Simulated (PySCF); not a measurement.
IZn (SMILES [Zn][I]), doublet, geometry from GFN2-xTB (such geometries of metal compounds can be far from the true shape) (the spin is typed, not shown lowest) (core potentials on I); B3LYP/def2-SVPD, IEF-PCM(water) (PySCF).

Starting point, a job that works:

Input for PySCF:
```python
from pyscf import gto, scf, dft, solvent

mol = gto.Mole()
mol.atom = '''
    Zn   -0.000000   -0.000000   -1.677399
    I     0.000000    0.000000    0.949471
'''
mol.basis = 'def2-svpd'
mol.ecp = {'I': 'def2-svpd'}
mol.charge = 0
mol.spin = 1
mol.verbose = 4
mol.build()

mf = dft.UKS(mol)
mf.xc = 'b3lyp'
mf = mf.PCM()
mf.with_solvent.method = 'IEF-PCM'
mf.with_solvent.eps = 78.3553
mf.kernel()
```

It converges to -2077.03367 Eh.

Edit:
```diff
 mf.with_solvent.method = 'IEF-PCM'
-mf.with_solvent.eps = 78.3553
+mf.with_solvent.eps = 'water'
 mf.kernel()
```

Problem. What does the program do after this edit?

Solution. Eps was given the solvent's name. The program stops before any SCF cycle: `TypeError: unsupported operand type(s) for -: 'str' and 'float'`.

Edit:
```diff
 mf = mf.PCM()
-mf.with_solvent.method = 'IEF-PCM'
+mf.with_solvent.method = 'IEFPCM-SMD'
 mf.with_solvent.eps = 78.3553
```

Problem. Predict the outcome of the edited job.

Solution. The model's name is misspelt. The program stops before any SCF cycle: `RuntimeError: Unknown implicit solvent model: IEFPCM-SMD`.

Edit:
```diff
 mf.xc = 'b3lyp'
-mf = mf.PCM()
-mf.with_solvent.method = 'IEF-PCM'
-mf.with_solvent.eps = 78.3553
+mf.PCM()
 mf.kernel()
```

Problem. Predict the outcome of the edited job.

Solution. mf.PCM() returns a new object, which wasn't kept. The run ends without an error, but with the wrong result: -2077.00914 Eh against -2077.03367 Eh for the correct input (15.39 kcal/mol).
